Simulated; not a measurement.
A made-up structure of C$_{2}$H$_{5}$BSi, closed shell:

```xyz
9
angstrom
Si -0.4553 1.1284 -0.8775
C 0.1287 -0.2135 0.2521
C 0.7412 -0.7840 1.4752
B 0.2121 -1.5611 0.3626
H -1.0521 0.5779 -2.1228
H -1.4724 1.9404 -0.1624
H 0.7020 1.9910 -1.2266
H -0.0777 -2.4777 -0.2686
H 1.2032 -0.6688 2.4222
```

It is relaxed with PBE-D4/def2-SVP and then PBE0-D4/def2-TZVP. Atoms count as bonded within 1.22 times the sum of their covalent radii (H–H: 0.88 Å). The end point is not checked to be a true minimum.

Problem. Does its bonding change? (Judge from chemistry; the calculation decides.)

Solution. By the calculation: No: no bond forms or breaks.

Where it ends: The first stage lowers the energy by 1.02 eV in 6 steps. It ends as C₂H₅BSi ([SiH3][C]1[BH][CH]1):
```xyz
9
angstrom
Si -0.4292 1.1864 -0.8218
C 0.0518 -0.3514 0.0898
C 0.6315 -0.7394 1.2528
B 0.2101 -1.8002 0.3487
H -1.0582 0.8604 -2.1248
H -1.3899 1.9598 0.0079
H 0.7854 2.0108 -1.0549
H 0.0764 -2.9293 0.0270
H 1.0520 -0.2645 2.1295
```

Labels in which every atom is bracketed show which atoms are joined, not bond orders.

For scale, one of the runs: PBE0-D4/def2-TZVP relaxation, 160 basis functions, launched by `dft run in.yaml --threads 2 --pin off --events-out ev --progress --plain --max-ram 4352MiB`. The run took about 28 s on 2 CPU threads of an Arm Neoverse V1 (shared host).
